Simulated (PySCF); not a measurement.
Isomers of C3H11NSi2. Level of theory: PySCF 2.14.0, PBE0-D3(BJ)/def2-SVP geometry optimisation, gas phase. One conformer each; no zero-point energy, no entropy. No frequencies were run at this level. Point groups hold within 0.08 Å.

**Question.** Order them by energy at this level, lowest first, and give relative energies in kcal/mol.
A. `[CH3:1][NH:2][SiH2:3]/[CH:4]=[CH:5]/[SiH3:6]` with C1–N2–Si3–C4 160°, N2–Si3–C4–C5 124°
B. `[CH2:1]=[CH:2][CH2:3][Si@H:4]([NH2:5])[SiH3:6]` with C1–C2–C3–Si4 -110°, C2–C3–Si4–N5 53°, C3–Si4–N5–H 40° and -171°
C. `[NH2:1][Si@H:2]1[CH2:3][CH2:4][CH2:5][SiH2:6]1` with H–N1–Si2–C3 72° and -148°, N1–Si2–C3–C4 80°, Si2–C3–C4–C5 55°, C3–C4–C5–Si6 -52°, C4–C5–Si6–Si2 23°
D. `[NH2:1][Si@@H:2]([SiH3:3])[CH:4]1[CH2:5][CH2:6]1` with H–N1–Si2–Si3 27° and 166°, N1–Si2–C4–C5 -47°
E. `[SiH3:1][N:2]([SiH3:3])[CH:4]1[CH2:5][CH2:6]1` with Si1–N2–C4–C5 -131°
F. `[NH2:1][CH2:2][SiH:3]1[CH2:4][SiH2:5][CH2:6]1` with H–N1–C2–Si3 170° and -72°, N1–C2–Si3–C4 -54°, C2–Si3–C4–Si5 105°, Si3–C4–Si5–C6 8°, C4–Si5–C6–Si3 -8°, C2–Si3–C6–Si5 -104°

**Answer.** C (0.0), F (20.7), B (25.7), D (25.9), E (29.6), A (36.9).

As drawn, the lowest has an Si–Si bond, which the highest lacks; the highest has a C=C bond outside aromatic rings, which the lowest lacks. Neighbours under 2.5 kcal/mol apart (C=CC[Si@H](N)[SiH3] and N[Si@@H]([SiH3])C1CC1) can change places with a better method, another conformer or zero-point energy.

| SMILES | E (Eh) | E rel (kcal/mol) | dipole (D) | point group | A, B, C (MHz) |
| --- | --- | --- | --- | --- | --- |
| N[Si@H]1CCC[SiH2]1 | -753.96075 | 0.0 | 1.14 | C1 | 2948, 2020, 1473 |
| NC[SiH]1C[SiH2]C1 | -753.92779 | 20.7 | 1.86 | – | 3409, 1693, 1582 |
| C=CC[Si@H](N)[SiH3] | -753.91981 | 25.7 | 1.47 | C1 | 3087, 1277, 1115 |
| N[Si@@H]([SiH3])C1CC1 | -753.91954 | 25.9 | 1.35 | C1 | 3411, 1417, 1185 |
| [SiH3]N([SiH3])C1CC1 | -753.91365 | 29.6 | 0.90 | Cs | 2561, 2049, 1227 |
| CN[SiH2]/C=C/[SiH3] | -753.90202 | 36.9 | 1.28 | C1 | 8951, 682.8, 658.1 |

**Question.** How do the relative energies change in single points at PBE0/pcSseg-1 (no added dispersion term) on the same geometries?

**Answer.** 
| SMILES | PBE0-D3(BJ)/def2-SVP (kcal/mol) | PBE0/pcSseg-1 (kcal/mol) | shift |
| --- | --- | --- | --- |
| N[Si@H]1CCC[SiH2]1 | 0.0 | 0.0 | 0.0 |
| NC[SiH]1C[SiH2]C1 | 20.7 | 20.2 | -0.5 |
| C=CC[Si@H](N)[SiH3] | 25.7 | 23.6 | -2.1 |
| N[Si@@H]([SiH3])C1CC1 | 25.9 | 25.1 | -0.8 |
| [SiH3]N([SiH3])C1CC1 | 29.6 | 30.5 | +0.9 |
| CN[SiH2]/C=C/[SiH3] | 36.9 | 34.1 | -2.8 |

Each column counts from its own lowest isomer. The order is unchanged; the largest shift is 2.8 kcal/mol.

Wall-clock times with 17 atoms in the input: PBE0/pcSseg-1 NMR shielding (6 runs), 20 to 40 s each; PBE0-D3(BJ)/def2-SVP geometry optimisation (6 runs), 1.8 to 3 min each. They ran on one thread of Arm Neoverse N1 or Arm Neoverse V1 (where recorded). This isn't a like-for-like benchmark. Some hosts were shared, so the times are rough.
